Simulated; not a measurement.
The multiplicity was assumed; other spin states weren't computed. def2 core potentials replace the inner electrons of Hf.

B3LYP has the VWN-RPA correlation part, as in Gaussian. 

Z-matrix (Å, degrees):
```
Hf
Si 1 2.7015
Si 2 2.6227 1 64.76
Si 3 2.4657 2 67.48 1 -75.54
Si 3 2.4661 4 126.81 2 -33.82
Si 4 2.4661 3 112.79 5 -8.97
Si 6 2.4657 4 126.79 3 8.93
Si 5 2.4665 3 112.87 4 8.90
Si 5 2.5394 3 61.72 4 -99.56
Si 9 2.4791 5 110.32 3 124.79
Si 10 2.4756 9 125.87 5 -58.59
Si 11 2.4763 10 60.02 9 -67.54
Si 12 2.4783 11 91.41 10 131.54
Si 12 2.4792 11 125.83 10 67.17
Si 11 2.4792 10 91.47 12 131.44
Si 10 2.4799 11 91.19 12 -131.56
Si 11 2.4801 10 125.83 12 67.24
```
Charge 0, spin multiplicity 1.

Q: Estimate the LUMO, total energy, dipole moment, HOMO–LUMO gap, HOMO, vertical electron affinity (Delta-SCF) and vertical ionisation energy (Delta-SCF) that B3LYP-D3(BJ)/def2-SVPD // PBE-D3(BJ)/def2-SVP run with an electronic-structure code returns for this input.

A: 
The LUMO is -3.17 eV and the total energy is -4678.9387 Ha. The dipole moment comes out as 0.11 D and the HOMO–LUMO gap is 3.32 eV. The HOMO is -6.49 eV, the vertical electron affinity (Delta-SCF) is 1.91 eV and the vertical ionisation energy (Delta-SCF) comes out as 7.70 eV.
